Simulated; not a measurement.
Reactions of C$_{3}$H$_{10}$SeSi, SMILES `CC[Se][SiH2]C`.

Isolated molecules relaxed with PBE0-D4/def2-TZVP; ΔE leaves out vibrations. CCSD(T)/CBS is the MP2 limit (def2-TZVPP, def2-QZVPP) plus CCSD(T) − MP2 in def2-TZVPP, frozen cores. This one scheme is used for every species. DFT in def2-TZVPP. B3LYP here is the variant with VWN-RPA as its local correlation; programs differ in this. Elements past krypton have def2 core potentials. For Ge, Mg, Se, Te outer-core shells are correlated without core-valence functions, which leaves a few kJ/mol of doubt a bond. Scalar relativity is left out up to krypton. One conformer a species, not always the lowest.

```tsv
reaction	B3LYP-D4 (kJ/mol)	B2PLYP (kJ/mol)	ωB97M-V (kJ/mol)	PBE-D4 (kJ/mol)	CCSD(T)/CBS(def2) (kJ/mol)
`CC[Se][SiH2]C` + `[SiH3][TeH]` → `C[SiH2][Te][SiH3]` + `CC[SeH]`	-4	-4	-4	-7	-6
`CC[Se][SiH2]C` + `O=CO` → `C[SiH2][Se]C=O` + ethanol	73	74	82	69	78
`CC[Se][SiH2]C` + `F[SiH2]S[SiH3]` → `C[SiH2]S[SiH2]F` + `CC[Se][SiH3]`	-5	-5	-5	-6	-4
`CC[Se][SiH2]C` + `O[BH][AlH][F]` → `[CH3][Al]([F])[BH]O` + `CC[Se][SiH3]`	-2	-4	-2	-3	-1
`CC[Se][SiH2]C` + `CCC(=O)O` → `CCC(=O)OC` + `CC[Se][SiH3]`	84	84	90	89	89
`CC[Se][SiH2]C` + `CB(F)[SeH]` → `C[Se]B(C)F` + `C[SiH2][Se]C`	6	5	7	5	8
`CC[Se][SiH2]C` + trifluoromethane → `C[SiH2]C(F)(F)F` + `CC[SeH]`	85	86	83	86	92
`CC[Se][SiH2]C` + `CC1=C[SiH2]1` → `CC[Se]C` + `C[SiH2]C1=C[SiH2]1`	62	59	62	66	61
`CC[Se][SiH2]C` + `[NH2][Mg][SH]` → `C[S][Mg][NH2]` + `C[SiH2][Se]C`	33	33	35	32	37
`CC[Se][SiH2]C` + `[OH][GeH]([F])[F]` → `CC[Se][SiH3]` + `[CH3][Ge]([OH])([F])[F]`	-7	-9	-6	-5	-10
```

Largest T1 diagnostic: 0.016, for `O=CO`.

Wall-clock times of runs on species here (5 to 15 atoms): PBE-D4/def2-TZVPP single point (26 runs), 0.65 to 6 s each on 2 to 4 threads, plus one NVIDIA H100 GPU for one of the runs; PBE0-D4/def2-TZVP vibrational analysis (23 runs), 11 s to 8.5 min each on 2 to 4 threads, plus one NVIDIA H100 GPU for one of the runs. They ran on various AMD EPYC and Arm Neoverse processors (where recorded). Some hosts and some GPUs were shared, and the program was a development build.
